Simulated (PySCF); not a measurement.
Predicted microwave data (PBE0-D3(BJ)/def2-SVP geometry optimisation, gas phase in PySCF 2.14.0) for one isomer of C6H6F3P:

| Item | Value |
| --- | --- |
| Rotational constants | A = 1464, B = 825.8, C = 631.8 MHz |
| Dipole components | \|μa\| = 2.93 D, \|μb\| = 0.93 D, \|μc\| = 0.54 D |
| Inertial defect | -157.21 u·Å² |
| κ | -0.53 |

Question: Which structure is it? (One computed conformer of each.)
A. `[F:1][C:2]([F:3])([F:4])[CH:5]1[CH:6]=[CH:7][PH:8][CH:9]=[CH:10]1` with C2–C5–C6–C7 -148°, C6–C7–P8–C9 24°, C7–P8–C9–C10 -24°, C2–C5–C10–C9 148°
B. `[CH2:1]=[CH:2][P:3]([C:4]#[C:5][CH3:6])[C:7]([F:8])([F:9])[F:10]` with C1–C2–P3–C4 -16°

Answer: B. It is C=CP(C#CC)C(F)(F)F, an asymmetric top, point group C1. The candidates at the same level (rigid rotor, commonest isotopes):

| SMILES | A (MHz) | B (MHz) | C (MHz) | μa (D) | μb (D) | μc (D) | Δ (u·Å²) | point group | rotor |
| --- | --- | --- | --- | --- | --- | --- | --- | --- | --- |
| FC(F)(F)C1C=CPC=C1 | 2560 | 703.2 | 618.3 | 1.22 | 0.00 | 0.11 | -98.61 | Cs | near-prolate asymmetric top |
| C=CP(C#CC)C(F)(F)F | 1464 | 825.8 | 631.8 | 2.93 | 0.93 | 0.54 | -157.21 | C1 | asymmetric top |

`FC(F)(F)C1C=CPC=C1` has A 75 % too high. No structure here is proved a minimum.

Of two timed runs behind this (PBE0-D3(BJ)/def2-SVP geometry optimisation; inputs of 16 atoms), the shorter took 2.3 min of wall time and the longer 2.6 min, on one thread of Arm Neoverse V2. The hosts were shared with other jobs.
